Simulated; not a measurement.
C2H7InO2 (`C[O][InH][O]C`), one more setting.

```yaml
crystal:
  periodic: [false, false, false]
  atoms:
    - {symbol: C, position_ang: [-1.344536, 0.989419, 1.803132]}
    - {symbol: O, position_ang: [-0.446782, 1.811680, 1.096627]}
    - {symbol: In, position_ang: [0.686138, 1.116404, -0.352470]}
    - {symbol: O, position_ang: [0.246668, -0.804475, -0.555431]}
    - {symbol: C, position_ang: [0.839578, -1.660599, -1.490908]}
    - {symbol: H, position_ang: [-1.018452, 0.883061, 2.845151]}
    - {symbol: H, position_ang: [-1.444311, -0.016155, 1.378283]}
    - {symbol: H, position_ang: [-2.337321, 1.454819, 1.809615]}
    - {symbol: H, position_ang: [1.814225, 1.981339, -1.268561]}
    - {symbol: H, position_ang: [1.362696, -2.479338, -0.980526]}
    - {symbol: H, position_ang: [1.570308, -1.168260, -2.150118]}
    - {symbol: H, position_ang: [0.071800, -2.107906, -2.134794]}
basis:
  gaussian: {orbitals: STO-3G}
hamiltonian: {xc: {name: B97}}
output: {forces: true}
```

```sh
$ dft run in.yaml --threads 4 --pin off --events-out ev --progress --plain --max-ram 10444MiB
```

It prints (some lines left out):

```
Functional definition: B97
760 factors; integrals over basis functions are off by at most 5.0e-5 eV
mean field evaluation 1: about -160884.7347 eV, gradient 3.0e1 eV
mean field evaluation 2: about -160876.5143 eV, gradient 6.0e1 eV
mean field evaluation 4: about -160888.0726 eV, gradient 1.5e0 eV
mean field evaluation 8: about -160887.9877 eV, gradient 4.6e-2 eV
mean field -160887.98772159 eV, -5912.5244949736 hartree, gradient 2.2e-5 eV, S^2 0.000000; 0 other end points of the search recorded, 0 dependent functions left out
reference -160887.98774003 eV, -5912.5244956513 hartree; 42, 42 occupied and 12, 12 virtual orbitals, 760 factors
Total energy: -160887.98774003 eV, -5912.5244956513 hartree
Atom 0 at    -1.344536     0.989419     1.803132 Å, force    -0.192762    -0.719163    -0.053638 eV/Å
Atom 1 at    -0.446782     1.811680     1.096627 Å, force     2.259119     0.904950    -2.161159 eV/Å
Atom 2 at     0.686138     1.116404    -0.352470 Å, force     0.274467    -0.065179    -0.302436 eV/Å
Atom 3 at     0.246668    -0.804475    -0.555431 Å, force    -0.936460     2.815951     1.988096 eV/Å
Atom 4 at     0.839578    -1.660599    -1.490908 Å, force     0.671131     0.119716    -0.700524 eV/Å
Atom 5 at    -1.018452     0.883061     2.845151 Å, force     0.053741    -0.183314     0.815558 eV/Å
Atom 6 at    -1.444311    -0.016155     1.378283 Å, force    -0.353357    -0.813634    -0.004186 eV/Å
Atom 7 at    -2.337321     1.454819     1.809615 Å, force    -0.797949     0.194323     0.137127 eV/Å
Atom 8 at     1.814225     1.981339    -1.268561 Å, force    -1.426231    -1.021460     1.178208 eV/Å
Atom 9 at     1.362696    -2.479338    -0.980526 Å, force     0.401278    -0.715081     0.215189 eV/Å
Atom 10 at     1.570308    -1.168260    -2.150118 Å, force     0.498574    -0.045157    -0.571212 eV/Å
Atom 11 at     0.071800    -2.107906    -2.134794 Å, force    -0.451551    -0.471953    -0.541024 eV/Å
Dipole moment:     0.118231    -0.039980    -0.138030 e Å
```

It took 2.3 s on 4 threads of an Arm Neoverse V1 on a shared host, with 0.57 GiB of host memory at the peak.
